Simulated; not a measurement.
Compare A (`C[SiH](F)OCF`) with its isomer B (`OC[SiH](F)CF`).

Computed with an electronic-structure code on PBE0-D4/def2-TZVP structures; ΔE is electronic, products minus reactants. CCSD(T)/CBS is the MP2 limit (def2-TZVPP, def2-QZVPP) plus CCSD(T) − MP2 in def2-TZVPP, frozen cores. DFT in def2-TZVPP. B3LYP here is the variant with VWN-RPA as its local correlation; programs differ in this. One conformer a species, not always the lowest.

A:

Z-matrix (Å, degrees):
```
C
Si 1 1.843
H 1 1.092 2 110.6
H 1 1.093 2 110.3 3 -119.5
H 1 1.093 2 110.7 3 120.6
F 2 1.601 1 108.5 3 -58.7
O 2 1.647 1 113.3 3 60.7
H 2 1.477 1 114.1 3 -179.5
C 7 1.372 2 127.0 1 -70.8
F 9 1.379 7 110.5 2 64.4
H 9 1.092 7 108.6 2 -178.0
H 9 1.095 7 111.8 2 -54.5
```

B:

Z-matrix (Å, degrees):
```
C
Si 1 1.875
O 1 1.424 2 110.3
H 1 1.094 2 109.4 3 -117.1
H 1 1.099 2 112.0 3 125.3
C 2 1.885 1 110.7 3 63.2
F 2 1.610 1 106.4 3 -52.6
H 2 1.485 1 113.1 3 -171.7
H 3 0.961 1 108.3 2 62.2
F 6 1.396 2 107.6 1 67.9
H 6 1.095 2 111.4 1 -50.6
H 6 1.094 2 112.7 1 -172.6
```

Q: Which isomer does CCSD(T)/CBS put lower? Give the gap. (An estimate is asked.)

A: Computed: A, by 48.1 kcal/mol.

Q: Give E(B) − E(A) in kcal/mol with B2PLYP, HF/def2-TZVPP, r2SCAN-D4, CCSD(T)/def2-SVP, PBE0-D4, CCSD/def2-TZVPP, B3LYP. (Estimate.)

A: The calculation gave: B2PLYP 48.7, HF/def2-TZVPP 52.5, r2SCAN-D4 48.6, CCSD(T)/def2-SVP 48.2, PBE0-D4 46.4, CCSD/def2-TZVPP 49.0, B3LYP 47.3. None reverses the order clearly.

Q: Does the order hold for the free energy at 298.15 K (harmonic terms from PBE0-D4)? (Best estimate.)

A: the program gave: Yes: G(B) − G(A) = +47.7 kcal/mol, for one conformer each. Modes under 60 cm⁻¹, often nearly free rotors, make the harmonic entropy too high.

Largest T1 diagnostic: 0.011.

From BLYP to BHLYP (50 % exact exchange), in def2-TZVPP and without D4, E(B) − E(A) moves by +4.6 kcal/mol. Leaving LDA and LC-ωPBE aside and taking each functional with its dispersion term where it has one, the values, not all of them listed here, spread over 6.3 kcal/mol, from revPBE-D4 to BHLYP-D4. LDA lies +2.4 kcal/mol from PBE without D4.

Wall-clock times of runs on species here (12 atoms): PBE-D4/def2-TZVPP single point (2 runs), 2.5 s each; LC-wPBE/def2-TZVPP single point (2 runs), 2.5 to 4.4 s each; BHLYP-D4/def2-TZVPP single point (2 runs), 3 to 5.5 s each; CCSD(T)/def2-SVP single point (2 runs), 8.5 to 16 s each; PBE0-D4/def2-TZVP relaxation (2 runs), 39 to 44 s each; CCSD(T)/def2-TZVPP single point (2 runs), 4 to 4.9 min each. They ran on 4 threads of Arm Neoverse V2 or Intel Xeon Platinum 8488C (where recorded). Some hosts were shared, and the program was a development build.
